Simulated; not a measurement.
Results of a calculation; reference values are marked as such.
Q: All-electron atom: Pa+ in [Rn] 5f2 7s2. Code: a radial shooting solver on a logarithmic mesh with Libxc functionals. Model: scalar-relativistic Kohn-Sham, LDA (Slater exchange, Perdew-Wang correlation), spin-unpolarised, spherical densities, finite nucleus; Fermi nuclear charge, rms radius 5.6995 fm. Some entries of the table are withheld. Estimate them.

orbital,occ.,eigenvalue (hartree),<r^2> (bohr^2)
1s,2,-4145.769,(1)
2s,2,-772.2806,0.004046
2p,6,-644.7639,0.003593
3s,2,(2),0.02591
3p,6,-158.9128,0.02765
3d,10,-127.4095,0.02300
4s,2,-49.33295,0.1201
4p,6,-37.71564,0.1398
4d,10,-25.80360,0.1528
4f,14,-13.10255,(3)
5s,2,-11.08402,0.5197
5p,6,-7.50472,0.6618
5d,10,-3.69273,0.9347
6s,2,-1.95373,2.530
6p,6,-1.09330,3.846
7s,2,-0.36584,15.54
5f,2,-0.35717,3.003

A: 
(1) 1s <r^2> (bohr^2): 0.0002705
(2) 3s eigenvalue (hartree): -194.4312
(3) 4f <r^2> (bohr^2): 0.1539

Cost: the calculation behind this took 0.18 s (wall time) on one thread (processor not recorded).
